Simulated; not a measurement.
The aluminium ion Al+, 12 electrons, occupied as [Ne] 3s1.5 4s0.5 (fractional occupations, a model configuration).

All-electron calculation, Dirac Kohn-Sham, exchange-only B88, spin-unpolarised, spherical densities, point nucleus. Program: a radial shooting solver on a logarithmic mesh with Libxc functionals.

Energy parts (eV):
total: -6583.734
kinetic: 6608.902
electron-nucleus: -15640.343
Hartree: 2932.954
exchange: -485.248

Orbitals (lengths in bohr, moments of r in powers of bohr):
orbital	occ.	eigenvalue (eV)	<r^4>
1s1/2	2	-1523.008	0.0009821
2s1/2	2	-118.4759	0.4164
2p1/2	2	-80.4279	0.4848
2p3/2	4	-79.9838	0.4914
3s1/2	1.5	-16.0642	63.44
3p1/2	0	-10.0926	150.4
3p3/2	0	-10.0658	151.6
4s1/2	0.5	-4.6354	2623
3d3/2	0	-3.9083	1411
3d5/2	0	-3.9080	1412

The highest occupied level is 4s1/2 at -4.635 eV. The configuration is held as typed, so some empty levels lie below it. The density falls to 0.001 e/bohr^3 at r = 3.81 bohr. Summed over all electrons, <r^2> = 34.27 bohr^2, which gives a Langevin (diamagnetic) susceptibility term of -27.1 x 10^-6 cm^3/mol.

Run time: the run behind this took 0.09 s of wall time on one thread of Intel Xeon Platinum 8488C. The host was shared, so the time is rough.
